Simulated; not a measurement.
System: C4H8, charge 0, singlet. C4H8 (SMILES C=CCC).
B3LYP-D3(BJ)/def2-TZVP minimum from the program:
```xyz
12

C      1.7834     0.2523     0.5105
C      0.5623     0.6179     0.1424
C     -0.3753    -0.2043    -0.6869
C     -1.6806    -0.5264     0.0483
H      2.2021    -0.7023     0.2110
H      2.4098     0.8907     1.1203
H      0.1806     1.5831     0.4689
H     -0.6137     0.3417    -1.6066
H      0.1211    -1.1295    -0.9907
H     -1.4842    -1.1101     0.9493
H     -2.3582    -1.0982    -0.5881
H     -2.1965     0.3878     0.3502
```

Total energies in hartree. Radicals and triplets start from unrestricted determinants; spin-orbit coupling is neglected. Correlated methods leave the cores frozen. No relativity. For partners of very few electrons the exact lower level stands in for a higher one.

```tsv
species	HF/cc-pVTZ	CCSD(T)/cc-pVTZ	HF/cc-pVQZ	CCSD(T)/cc-pVQZ	CCSD(T)/cc-pVDZ	CCSDT(Q)/cc-pVDZ
1: C4H8 (SMILES C=CCC)	-156.16405	-156.92162	-156.17416	-156.96786	-156.75417	-156.75635
2: C (triplet)	-37.69157	-37.78076	-37.69331	-37.78654	-37.76038	-37.76071
3: H (doublet)	-0.49981	-0.49981	-0.49995	-0.49995	-0.49928	-0.49928
```

Q: Work out the enthalpy of formation at 298 K (by atomisation, with harmonic B3LYP-D3(BJ) thermal terms and the atoms' measured values of the G2/97 table; no spin-orbit terms) in kJ/mol: take Hartree-Fock from cc-pVQZ, extrapolate the CCSD(T) correlation energy as X^-3 (X = 3, 4), and add CCSDT(Q) - CCSD(T) in cc-pVDZ. The further terms named in the bracket sum to +1.84168 hartree. 1 hartree = 2625.5 kJ/mol.

A: 
Species 1: correlation (64·(-0.79370) - 27·(-0.75757))/37 = -0.82007; step -0.00218; E1 = -156.17416 + (-0.82007) + (-0.00218) = -156.99641
Species 2: correlation (64·(-0.09323) - 27·(-0.08919))/37 = -0.09618; step -0.00033; E2 = -37.69331 + (-0.09618) + (-0.00033) = -37.78982
Species 3: correlation (64·(0.00000) - 27·(0.00000))/37 = 0.00000; step +0.00000; E3 = -0.49995 + (0.00000) + (+0.00000) = -0.49995
+1·E1 -4·E2 -8·E3 +1.84168 = 0.00415 hartree = 10.9 kJ/mol. Measured: -0.0 kcal/mol, -0.0 kJ/mol (Active Thermochemical Tables 1.112 (ions: stationary electron), as tabulated in the package chemicals); atomic spin-orbit terms, which the calculations lack, would raise the computed values. The composite differs from it by +10.9 kJ/mol; core, relativistic and spin-orbit terms are not in it. Core-valence correlation, the largest of these for a hydrocarbon, strengthens the binding and would lower the computed value.
